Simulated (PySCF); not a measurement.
H3O3Sn, charge +1, singlet, geometry from GFN2-xTB (such geometries of metal compounds can be far from the true shape) (all electrons, no relativity).

Here is a job for PySCF.
```python
from pyscf import gto, scf

mol = gto.Mole()
mol.atom = '''
    Sn    0.019422   -0.007141   -0.004427
    O     1.669592   -0.376531   -0.741890
    H     1.965869    0.020640   -1.580091
    O    -0.415834   -0.820580    1.577137
    H    -1.290427   -0.624364    1.967327
    O    -1.304591    1.114475   -0.669367
    H    -1.239878    1.621844   -1.492950
'''
mol.basis = '3-21g'
mol.charge = 1
mol.spin = 0
mol.verbose = 5
mol.build()

mf = scf.RHF(mol)
mf.kernel()
```

Question: Predict the number of basis functions from HF/3-21G run with PySCF.

Answer: 64

Question: What is the computed nuclear repulsion energy (HF/3-21G)?

Answer: 428.2008 Eh

Question: Predict the total energy from HF/3-21G.

Answer: -6221.130536 Ha

Question: Predict the Mulliken (on the basis functions themselves) charges in atom order from HF/3-21G.

Answer: Sn1 2.11, O2 -0.83, H3 0.47, O4 -0.83, H5 0.47, O6 -0.85, H7 0.47

Question: What is the computed HOMO energy (HF/3-21G)?

Answer: -18.85 eV

Question: Give the HOMO-LUMO gap at the level HF/3-21G.

Answer: 14.39 eV
